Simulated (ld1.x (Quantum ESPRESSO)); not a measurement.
PW91 PAW dataset for B (Z = 5), non-relativistic all-electron reference.

The input file (ld1.x (Quantum ESPRESSO) 7.5):

```
&input
   title='B', zed=5., rel=0, dft='PW91', iswitch=3,
   config='[He] 2s1.75 2p1.25 3d-2',
   nld=3, rlderiv=3.60, eminld=-3.0, emaxld=5.0, deld=0.02
 /
 &inputp
   pseudotype=3, lpaw=.true., tm=.true., lloc=-1, rcloc=1.40,
   nlcc=.true., new_core_ps=.true., rcore=1.20,
   which_augfun='BESSEL', rmatch_augfun=1.35,
   file_pseudopw='B.UPF', file_wfcaegen='ae.wfc', file_wfcncgen='nc.wfc', file_beta='beta', file_chi='chi', file_wfcusgen='us.wfc'
 /
5
2S  1  0   1.75   0.00  1.45  1.80  0.0
2S  1  0   0.00   1.15  1.45  1.80  0.0
2P  2  1   1.25   0.00  2.65  3.25  0.0
2P  2  1   0.00   0.40  2.65  3.25  0.0
3D  3  2  -2.00   0.05  2.35  3.30  0.0
 &test
   configts(1)='2s1.75 2p1.25'
 /
```

Command:

```bash
ld1.x < B.in > B.out
```

Resulting log (shortened: banner, matrices, multipoles, cross overlaps and the repeated all-electron block are left out):

```
Program LD1 v.7.5

     !!!!!!!!!!!!!!!!!!! WARNING !!!!!!!!!!!!!!!!!!!!!!!
     Message from routine ld1_readin:
     US requires at least two energies per channel 3D
     !!!!!!!!!!!!!!!!!!!!!!!!!!!!!!!!!!!!!!!!!!!!!!!!!!!
     --------------------------- All-electron run ----------------------------

     B

     atomic number is  5.00
     dft =PW91   lsd =0 sic =0 latt =0  beta=0.20 tr2=1.0E-14
     Exchange-correlation= PW91
                           (   1   4   2   2   0   0   0)
     mesh =1059 r(mesh) = 101.04461 a.u. xmin = -7.00 dx = 0.01250
     1 Ry =  13.60569312 eV

     n l     nl                  e(Ry)          e(Ha)          e(eV)
     1 0     1S 1( 2.00)       -13.3126        -6.6563      -181.1266
     2 0     2S 1( 1.75)        -0.7063        -0.3532        -9.6097
     2 1     2P 1( 1.25)        -0.2773        -0.1386        -3.7728

     final scf error:  6.4E-15 reached in  38 iterations

     Etot =     -49.133055 Ry,     -24.566528 Ha,    -668.489270 eV

     Ekin =      48.931543 Ry,      24.465771 Ha,     665.747558 eV
     Encl =    -113.495796 Ry,     -56.747898 Ha,   -1544.188974 eV
     Eh   =      23.053195 Ry,      11.526598 Ha,     313.654703 eV
     Exc  =      -7.621997 Ry,      -3.810999 Ha,    -103.702557 eV

     normalization and overlap integrals

     s(1S/1S) =  1.000000  <r> =   0.3293  <r2> =    0.1473  r(max) =   0.2103
     s(2S/2S) =  1.000000  <r> =   1.9464  <r2> =    4.5720  r(max) =   1.5152
     s(2P/2P) =  1.000000  <r> =   2.2888  <r2> =    6.8235  r(max) =   1.5731

     ------------------------ End of All-electron run ------------------------

     --------------------- Generating PAW atomic setup --------------------

      Generating local potential from pseudized AE potential:
      Matching radius rcloc =   1.4000

      Local pseudo, rcloc= 1.406 Estimated cut-off energy=    11.98 Ry

      Computing core charge for nlcc:

       r > 1.21 : true rho core
      Core charge pseudized with two Bessel functions
      Integrated core pseudo-charge :   0.16
      Wfc-us  2S rcutus= 1.805  Estimated cut-off energy=    14.17 Ry
      Wfc-us  2S rcutus= 1.805  Estimated cut-off energy=    20.51 Ry
      Wfc-us  2P rcutus= 3.289  Estimated cut-off energy=     7.42 Ry
      Wfc-us  2P rcutus= 3.289  Estimated cut-off energy=    14.66 Ry
      Wfc-us  3D rcutus= 3.289  Estimated cut-off energy=     9.48 Ry

     Required augmentation: BESSEL   radius:    1.350000
     Suggested rho cutoff for augmentation:  54.16 Ry

     Estimated PAW energy =  -10.907707 Ryd

     ------------------- End of pseudopotential generation -------------------

     Computing logarithmic derivative in   3.61225
     Computing logarithmic derivative in   3.61225
     Computing the partial wave expansion
     R is outside the sphere for l=    0 j= 0.00
     R is outside the sphere for l=    0 j= 0.00
     R is outside the sphere for l=    1 j= 0.00
     R is outside the sphere for l=    1 j= 0.00
     R is outside the sphere for l=    2 j= 0.00

     ---------------------- Testing the pseudopotential ----------------------

     B

     atomic number is  5.00   valence charge is  3.00
     dft = SLA  PW   GGX  GGC   lsd =0 sic =0 latt =0  beta=0.20 tr2=1.0E-14
     mesh =1059 r(mesh) = 101.04461 xmin = -7.00 dx = 0.01250

     n l     nl             e AE (Ry)        e PS (Ry)    De AE-PS (Ry)
     1 0     2S   1( 1.75)       -0.70630       -0.70630        0.00000
     2 1     2P   1( 1.25)       -0.27730       -0.27730        0.00000

     eps = 4.4E-15  iter =  2

     Etot =     -49.133055 Ry,     -24.566528 Ha,    -668.489270 eV
     Etotps =   -10.907707 Ry,      -5.453854 Ha,    -148.406915 eV

     Ekin =       5.538015 Ry,       2.769008 Ha,      75.348539 eV
     Encl =     -12.790749 Ry,      -6.395375 Ha,    -174.027006 eV
     Ehrt =       3.967024 Ry,       1.983512 Ha,      53.974109 eV
     Ecxc =      -7.621997 Ry,      -3.810999 Ha,    -103.702557 eV
     (Ecc =      -0.110257 Ry,      -0.055128 Ha,      -1.500117 eV)

     ---------------------- End of pseudopotential test ----------------------
```

The ghost test of this file was not conclusive. Its overlap operator is not positive definite in a basis up to 400 Ry (lowest eigenvalue p -1.42, d -14.37), so the file is unfit for use: the generalised eigenproblem breaks down once the basis is large enough, and its test numbers describe a broken file.

Generation and configuration tests took about 1.8 s on one core of a shared server CPU.

Transferability test of the new file with ld1.x, input:

```
&input
   title='B', zed=5., rel=0, dft='PW91', iswitch=2,
   config='[He] 2s1.75 2p1.25 3d-2'
 /
 &test
   file_pseudo='B.UPF', nconf=8,
   configts(1)='2s1.75 2p1.25',
   configts(2)='2s2 2p1',
   configts(3)='2s2 2p0',
   configts(4)='2s1 2p0',
   configts(5)='2s1 2p1',
   configts(6)='2s1 2p2',
   configts(7)='2s2 2p0.5',
   configts(8)='2s2 2p1.3'
 /
```

```bash
ld1.x < B.test.in > B.test.out
```

Pseudopotential blocks of its output, shortened (energy terms left out):

```
     ---------------------- Testing the pseudopotential ----------------------

     n l     nl             e AE (Ry)        e PS (Ry)    De AE-PS (Ry)
     1 0     2S   1( 1.75)       -0.70630       -0.70630       -0.00000
     2 1     2P   1( 1.25)       -0.27730       -0.27730       -0.00000

     eps = 4.7E-15  iter =  1

     Etot =     -49.133055 Ry,     -24.566528 Ha,    -668.489271 eV
     Etotps =   -10.907707 Ry,      -5.453854 Ha,    -148.406915 eV

     ---------------------- End of pseudopotential test ----------------------

          ---------------------- Testing the pseudopotential ----------------------

     n l     nl             e AE (Ry)        e PS (Ry)    De AE-PS (Ry)
     1 0     2S   1( 2.00)       -0.69695       -0.69890        0.00195
     2 1     2P   1( 1.00)       -0.26858       -0.26950        0.00092

     eps = 4.5E-15  iter = 23

     Etot =     -49.240232 Ry,     -24.620116 Ha,    -669.947486 eV
     Etotps =   -11.015037 Ry,      -5.507519 Ha,    -149.867216 eV
     dEtot_ae =      -0.107177 Ry
     dEtot_ps =      -0.107330 Ry,   Delta E=       0.000153 Ry

     ---------------------- End of pseudopotential test ----------------------

          ---------------------- Testing the pseudopotential ----------------------

     n l     nl             e AE (Ry)        e PS (Ry)    De AE-PS (Ry)
     1 0     2S   1( 2.00)       -1.43701       -1.43726        0.00024
     2 1     2P   1( 0.00)       -0.98602       -0.98612        0.00010

     eps = 7.8E-15  iter = 38

     Etot =     -48.632347 Ry,     -24.316173 Ha,    -661.676786 eV
     Etotps =   -10.407074 Ry,      -5.203537 Ha,    -141.595457 eV
     dEtot_ae =       0.500708 Ry
     dEtot_ps =       0.500633 Ry,   Delta E=       0.000075 Ry

     ---------------------- End of pseudopotential test ----------------------

          ---------------------- Testing the pseudopotential ----------------------

     n l     nl             e AE (Ry)        e PS (Ry)    De AE-PS (Ry)
     1 0     2S   1( 1.00)       -2.31574       -2.31641        0.00067
     2 1     2P   1( 0.00)       -1.87585       -1.87786        0.00201

     eps = 6.3E-15  iter = 18

     Etot =     -46.761027 Ry,     -23.380514 Ha,    -636.216186 eV
     Etotps =    -8.535321 Ry,      -4.267661 Ha,    -116.128965 eV
     dEtot_ae =       2.372028 Ry
     dEtot_ps =       2.372386 Ry,   Delta E=      -0.000358 Ry

     ---------------------- End of pseudopotential test ----------------------

          ---------------------- Testing the pseudopotential ----------------------

     n l     nl             e AE (Ry)        e PS (Ry)    De AE-PS (Ry)
     1 0     2S   1( 1.00)       -1.44320       -1.43981       -0.00339
     2 1     2P   1( 1.00)       -0.99304       -0.99722        0.00418

     eps = 6.4E-15  iter = 31

     Etot =     -48.181747 Ry,     -24.090874 Ha,    -655.546069 eV
     Etotps =    -9.958843 Ry,      -4.979422 Ha,    -135.496965 eV
     dEtot_ae =       0.951308 Ry
     dEtot_ps =       0.948864 Ry,   Delta E=       0.002444 Ry

     ---------------------- End of pseudopotential test ----------------------

          ---------------------- Testing the pseudopotential ----------------------

     n l     nl             e AE (Ry)        e PS (Ry)    De AE-PS (Ry)
     1 0     2S   1( 1.00)       -0.73160       -0.71692       -0.01469  !
     2 1     2P   1( 2.00)       -0.30125       -0.29790       -0.00335

     eps = 9.9E-15  iter = 40

     Etot =     -48.810741 Ry,     -24.405371 Ha,    -664.103969 eV
     Etotps =   -10.588755 Ry,      -5.294378 Ha,    -144.067354 eV
     dEtot_ae =       0.322314 Ry
     dEtot_ps =       0.318952 Ry,   Delta E=       0.003362 Ry

     ---------------------- End of pseudopotential test ----------------------

          ---------------------- Testing the pseudopotential ----------------------

     n l     nl             e AE (Ry)        e PS (Ry)    De AE-PS (Ry)
     1 0     2S   1( 2.00)       -1.04153       -1.04146       -0.00007
     2 1     2P   1( 0.50)       -0.59824       -0.59812       -0.00012

     eps = 4.8E-15  iter = 37

     Etot =     -49.026177 Ry,     -24.513088 Ha,    -667.035116 eV
     Etotps =   -10.800881 Ry,      -5.400441 Ha,    -146.953477 eV
     dEtot_ae =       0.106878 Ry
     dEtot_ps =       0.106826 Ry,   Delta E=       0.000053 Ry

     ---------------------- End of pseudopotential test ----------------------

          ---------------------- Testing the pseudopotential ----------------------

     n l     nl             e AE (Ry)        e PS (Ry)    De AE-PS (Ry)
     1 0     2S   1( 2.00)       -0.52159       -0.52647        0.00487
     2 1     2P   1( 1.30)       -0.10463       -0.10720        0.00257

     eps = 9.7E-15  iter = 22

     Etot =     -49.295480 Ry,     -24.647740 Ha,    -670.699171 eV
     Etotps =   -11.070796 Ry,      -5.535398 Ha,    -150.625859 eV
     dEtot_ae =      -0.162425 Ry
     dEtot_ps =      -0.163089 Ry,   Delta E=       0.000665 Ry

     ---------------------- End of pseudopotential test ----------------------
```
